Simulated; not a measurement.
Input:

```yaml
crystal:
  periodic: [false, false, false]
  atoms:
    - { symbol: Mg, position_ang: [-1.0107, -0.8872, -0.8928] }
    - { symbol: C, position_ang: [1.0263, 0.3046, 0.0063] }
    - { symbol: Cl, position_ang: [-0.9708, -2.1137, -2.6382] }
    - { symbol: H, position_ang: [-0.2003, 0.3735, 0.6716] }
    - { symbol: O, position_ang: [-1.3801, 0.322, 1.1631] }
    - { symbol: H, position_ang: [1.5446, -0.6465, -0.1236] }
    - { symbol: H, position_ang: [1.5004, 0.8323, 0.8269] }
    - { symbol: H, position_ang: [1.1138, 0.9125, -0.893] }
    - { symbol: H, position_ang: [-1.6231, 0.9024, 1.8797] }
magnetization:
  spin_polarized: true
basis:
  gaussian: { orbitals: def2-SVP }
hamiltonian:
  xc: pbe
  dispersion: d4
relax:
  f_tol: 0.15
  max_steps: 25
  restrain:
    - { distance: [0, 4], at: 2.07, k: 30.0 }
    - { distance: [3, 1], at: 1.07, k: 30.0 }
    - { distance: [0, 1], at: 3.47, k: 30.0 }
    - { distance: [3, 4], at: 2.27, k: 30.0 }
```

Command:

```bash
$ dft run input.yaml --threads 2 --pin off --max-ram 3072MiB --backend cpu --events-out ev --progress --plain --runs-dir out
```

Hardware: 2 threads of Intel(R) Xeon(R) CPU @ 2.60GHz (Ice Lake), on a shared host.

Roughly how long does this run take, and how much memory?

30 s, with a peak of 0.2 GiB, for 15 ionic steps.
